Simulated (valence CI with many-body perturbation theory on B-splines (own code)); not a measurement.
Values are calculated unless marked as measured or tabulated.
# Cm⁸²⁺: input, log and results

Level of theory: configuration interaction combined with many-body perturbation theory (CI+MBPT): four valence electrons over a frozen Dirac-Fock core [Ne], radial functions for each j: 6 s, 6 p, 5 d, 3 f, 1 g, with the one-electron correlation potential Σ1 (screened to all orders), the two-electron term Σ2, the three-electron term Σ3, Breit, model QED; selected single and double excitations, second order for the rest, scaled by the run's own slope (own B-spline code, finite nucleus).

Command, and the settings that its task file holds:

```sh
python run_cv.py task.json out
```

```
atom Cm  Z=96  mass_number=247  rms_radius_fm=5.8153
core [Ne]
valence 3s2 3p2
avg = 1
basis = S
breit = 1
cap = 10000
capref = 1200
cscale = 1
de = 0.0
dress = 0
eps = 2e-08
extrap = 1
h = 0.27
hh = 0
l2 = 3
lcore = 6
maxit = 60
n2 = 5
natural = 1
nlev = 20
nno = [3, 3, 3, 2, 1]
nroot = 26
nsp = [3, 3, 2, 1, 0]
pt2 = 1
qed = 1
rpa = 1
s1 = 1
s2 = 1
s3 = 1
screen = 1
tol = 2e-05
whole = 1
```

It took 9.2 s on 1 thread of Intel(R) Xeon(R) 6975P-C (Granite Rapids), with other jobs on the host.

Log. The first blocks belong to the next ion, which gives the ionisation energy. Fields: 2J, parity (1 odd), roots, reference size, generating configurations, candidates as configurations/state functions, variational space P, stored matrix elements, Davidson steps; e2 is the range of second-order energies in hartree. The first line gives the box (bohr), its intervals, the orbitals and the steps of their self-consistent field. Window is the range of levels sought, series limit the energy at which the first omitted orbital would enter, core excitation an estimate of the first excitation out of the core, left out the lowest levels not solved, and shifts from estimates the range by which levels moved from their first estimate, all in cm⁻¹.

```
rmax 1.0 intervals 52 orbitals 36 references ['3s2 3p2', '3s2 3p 3d', '3s 3p3', '3s2 3d2', '3s 3p2 3d'] scf 2 t 0.4
2J=1 par=1 roots 2 ref 37 generators 3 cand 894/1308 P 602/885 nnz 0 it 0
2J=1 par=1 roots 2 ref 37 generators 5 cand 322/460 P 671/990 nnz 0 it 0
   second order: generators 7 cand 479/721 e2 -0.00000 -0.00000
reference levels 484, estimated 117, window 23352805 1/cm; series limit 70641997, core excitation 112978413
2J=0 par=0 roots 3 ref 24 generators 6 cand 1149/1732 P 1913/3025 nnz 8.2e+05 it 3
2J=0 par=0 roots 3 ref 24 generators 9 cand 1267/2081 P 2018/3211 nnz 9.3e+05 it 3
   second order: generators 12 cand 1162/1895 e2 -0.00000 -0.00000
2J=2 par=0 roots 3 ref 41 generators 3 cand 1349/4995 P 1145/3556 nnz 1.4e+06 it 4
2J=2 par=0 roots 3 ref 41 generators 7 cand 2492/10424 P 1911/6603 nnz 4.9e+06 it 4
   second order: generators 9 cand 1726/7377 e2 -0.00001 -0.00000
2J=4 par=0 roots 5 ref 62 generators 8 cand 2787/14036 P 1207/3581 nnz 1.4e+06 it 4
2J=4 par=0 roots 5 ref 62 generators 13 cand 2936/16932 P 2468/10000 nnz 9.5e+06 it 5
   second order: generators 19 cand 1675/10513 e2 -0.00002 -0.00001
2J=4 par=1 roots 7 ref 65 generators 11 cand 3055/16394 P 1119/3586 nnz 1.4e+06 it 4
2J=4 par=1 roots 7 ref 65 generators 18 cand 2974/16814 P 2472/9996 nnz 9.2e+06 it 5
   second order: generators 19 cand 1621/10404 e2 -0.00002 -0.00000
2J=2 par=1 roots 6 ref 53 generators 11 cand 3003/12552 P 1307/3572 nnz 1.3e+06 it 4
2J=2 par=1 roots 6 ref 53 generators 16 cand 2649/11532 P 2472/8123 nnz 5.8e+06 it 5
   second order: generators 19 cand 1966/9669 e2 -0.00002 -0.00000
2J=6 par=1 roots 4 ref 57 generators 7 cand 2704/15856 P 1099/3571 nnz 1.4e+06 it 4
2J=6 par=1 roots 4 ref 57 generators 13 cand 2883/17259 P 2258/9217 nnz 8.2e+06 it 5
   second order: generators 16 cand 1724/11613 e2 -0.00002 -0.00001
2J=6 par=0 roots 2 ref 44 generators 4 cand 2489/14957 P 938/3550 nnz 1.5e+06 it 4
2J=6 par=0 roots 2 ref 44 generators 6 cand 2747/15614 P 1934/8772 nnz 8.1e+06 it 5
   second order: generators 10 cand 1751/10392 e2 -0.00002 -0.00001
2J=0 par=1 roots 3 ref 20 generators 6 cand 1495/2439 P 1924/3017 nnz 8.2e+05 it 3
2J=0 par=1 roots 3 ref 20 generators 8 cand 1434/2553 P 2015/3157 nnz 8.8e+05 it 4
   second order: generators 11 cand 1343/2413 e2 -0.00001 -0.00000
2J=8 par=0 roots 1 ref 34 generators 3 cand 2019/12199 P 1110/3543 nnz 1.4e+06 it 4
2J=8 par=0 roots 1 ref 34 generators 4 cand 1972/11876 P 1750/6763 nnz 4.8e+06 it 5
   second order: generators 8 cand 1637/9417 e2 -0.00002 -0.00002
2J=8 par=1 roots 1 ref 38 generators 3 cand 1949/10385 P 959/3544 nnz 1.6e+06 it 4
2J=8 par=1 roots 1 ref 38 generators 4 cand 1910/10810 P 1240/4822 nnz 3e+06 it 4
   second order: generators 7 cand 2127/12014 e2 -0.00002 -0.00002
left out: unestimated 33934325, estimated 25364087, shifts from estimates -0 to 89
operators 0.3
```

The Davidson iterations converged.

The last digits are not significant, and no measured levels were compared; by estimate large intervals hold to a few tenths of a per cent, small ones and those within an open d or f shell to about a per cent.

| Property | Result |
| --- | --- |
| Valence energy | -1932.983 hartree |
| Ionisation energy | 12744 eV (NIST: 12740 ± 170 eV (theoretical)) |
| Reference configurations for the orbitals | 3s2 3p2, 3s2 3p 3d, 3s 3p3, 3s2 3d2, 3s 3p2 3d |
| Radial orbitals | 36 |
| Box radius | 1.016 bohr |
| Largest variational space | 10000 |
| Lowest levels | (3s^2 3p1/2^2) J=0 0.00, (3s^2 3p1/2 3p3/2) J=1 10352, (3s^2 3p1/2 3p3/2) J=2 10448, (3s 3p1/2^2 3p3/2) J=2 12482, (3s 3p1/2^2 3p3/2) J=1 12738, (3s^2 3p1/2 3d3/2) J=2 12822, (3s^2 3p1/2 3d3/2) J=1 13400, (3s 3p1/2^2 3d3/2) J=1 15007, (3s 3p1/2^2 3d3/2) J=2 15095, (3s^2 3p1/2 3d5/2) J=2 15227, (3s^2 3p1/2 3d5/2) J=3 15255, (3s 3p1/2^2 3d5/2) J=3 17361, (3s 3p1/2^2 3d5/2) J=2 17525, (3s^2 3p3/2^2) J=2 20893 × 10³ cm⁻¹ |

Levels are named by their leading jj configuration (3d3/2^4 stands for four electrons in 3d with j = 3/2), which in mixed levels can hold well under half, so a name can repeat and another be missing.
